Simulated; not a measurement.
Results of a calculation; reference values are marked as such.
Species: Th34+. Configuration: [Kr] 4d10 4f10.

Level of theory: scalar-relativistic Kohn-Sham, SCAN, spin-polarised, spherical densities, finite nucleus; open shells are filled with parallel spins first (spin-orbit coupling, left out, can overturn this in heavy ions); meta-GGA in the generalised Kohn-Sham scheme; Fermi nuclear charge, rms radius 5.7848 fm (a radial shooting solver on a logarithmic mesh with Libxc functionals).

Energy parts (hartree):
| part | energy |
|---|---|
| total | -25845.5719 |
| kinetic | 30179.7616 |
| electron-nucleus | -62795.1856 |
| Hartree | 7179.8175 |
| exchange-correlation | -409.9655 |

Orbitals (lengths in bohr, moments of r in powers of bohr):
| orbital | occ. | eigenvalue (hartree) | <r^4> | <1/r> | <r> | <r^2> |
|---|---|---|---|---|---|---|
| 1s down | 1 | -4086.097 | 2.203e-07 | 117.9 | 0.01410 | 0.0002786 |
| 1s up | 1 | -4086.096 | 2.203e-07 | 117.9 | 0.01410 | 0.0002786 |
| 2s up | 1 | -793.2114 | 0.00003041 | 27.82 | 0.05919 | 0.004168 |
| 2s down | 1 | -793.1971 | 0.00003041 | 27.82 | 0.05919 | 0.004168 |
| 2p up | 3 | -670.9216 | 0.00002711 | 23.50 | 0.05484 | 0.003686 |
| 2p down | 3 | -670.9092 | 0.00002710 | 23.50 | 0.05484 | 0.003686 |
| 3s up | 1 | -230.1599 | 0.001064 | 10.30 | 0.1523 | 0.02657 |
| 3s down | 1 | -229.9674 | 0.001061 | 10.31 | 0.1522 | 0.02654 |
| 3p up | 3 | -195.8112 | 0.001245 | 9.075 | 0.1560 | 0.02823 |
| 3p down | 3 | -195.5935 | 0.001242 | 9.084 | 0.1558 | 0.02819 |
| 3d up | 5 | -164.9708 | 0.0009573 | 8.433 | 0.1418 | 0.02347 |
| 3d down | 5 | -164.7850 | 0.0009531 | 8.441 | 0.1416 | 0.02342 |
| 4s up | 1 | -86.80783 | 0.01978 | 4.587 | 0.3243 | 0.1184 |
| 4s down | 1 | -86.44985 | 0.01988 | 4.579 | 0.3247 | 0.1187 |
| 4p up | 3 | -75.16321 | 0.02588 | 4.102 | 0.3446 | 0.1345 |
| 4p down | 3 | -74.82628 | 0.02603 | 4.093 | 0.3451 | 0.1348 |
| 4d up | 5 | -63.18976 | 0.02999 | 3.757 | 0.3519 | 0.1418 |
| 4d down | 5 | -62.84843 | 0.03024 | 3.748 | 0.3526 | 0.1423 |
| 4f up | 7 | -50.80960 | 0.02784 | 3.469 | 0.3366 | 0.1301 |
| 4f down | 3 | -50.41602 | 0.02828 | 3.462 | 0.3377 | 0.1310 |

The highest occupied level is 4f down at -1371.9 eV. The electron density at the nucleus is 5.716e+06 e/bohr^3 (large components only). For comparison, the ionisation energy in NIST's Atomic Spectra Database is 1380 eV (theoretical). In exact Kohn-Sham theory the highest level is minus the ionisation energy, but local and semilocal functionals leave it too shallow, through self-interaction and a potential that decays too fast; potentials with the right tail come closer. Summed over all electrons, <r^2> = 4.257 bohr^2, which gives a Langevin (diamagnetic) susceptibility term of -3.37 x 10^-6 cm^3/mol. Spin moment in Bohr magnetons: 4. The spin density at the nucleus is -76.8 e/bohr^3 (1s 0.0, 2s -20.3, 3s -152.5, 4s 96.1). The density falls to 0.001 e/bohr^3 at r = 1.08 bohr.

Empty levels of this run are not shown, since the potential may be unsettled where no density lies.

Timing: the calculation behind this took 0.18 s (wall time) on one thread (processor not recorded).
